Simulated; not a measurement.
A made-up structure of C₂H₅BO, singlet:

B1  (0.080, -1.002, -0.948)
C2  (-0.103, -0.252, 0.153)
C3  (0.230, 1.245, 0.126)
O4  (-0.586, -0.854, 1.279)
H5  (0.603, 1.683, -0.763)
H6  (0.087, 1.839, 0.992)
H7  (-0.157, -2.127, -0.968)
H8  (0.487, -0.507, -1.903)
H9  (-0.659, -0.191, 1.970)
(Å)

It is relaxed with PBE-D4/def2-SVP and then PBE0-D4/def2-TZVP. Atoms count as bonded within 1.22 times the sum of their covalent radii (H–H: 0.88 Å). The end point is not checked to be a true minimum.

(1) Does its bonding change? (Judge from chemistry; the calculation decides.)

Results:

(1) The calculation gives: No: no bond forms or breaks.

Where it ends: The first stage lowers the energy by 1.45 eV in 5 steps. It ends as C₂H₅BO ([BH2][C]([CH2])[OH]):
| atom | x (Å) | y (Å) | z (Å) |
| --- | --- | --- | --- |
| B1 | 0.1051 | -1.0222 | -1.0406 |
| C2 | -0.0983 | -0.1466 | 0.2124 |
| C3 | 0.1979 | 1.1634 | 0.1716 |
| O4 | -0.5808 | -0.7659 | 1.3242 |
| H5 | 0.5780 | 1.5957 | -0.7428 |
| H6 | 0.0733 | 1.8257 | 1.0260 |
| H7 | -0.1517 | -2.1876 | -1.0260 |
| H8 | 0.5274 | -0.5015 | -2.0284 |
| H9 | -0.6675 | -0.1282 | 2.0410 |

Labels in which every atom is bracketed show which atoms are joined, not bond orders.

For scale, one of the runs: PBE0-D4/def2-TZVP relaxation, 154 basis functions, launched by `dft run in.yaml --threads 2 --pin off --events-out ev --progress --plain --max-ram 4352MiB`. The run took about 14 s on 2 CPU threads of an Arm Neoverse V2 (shared host).
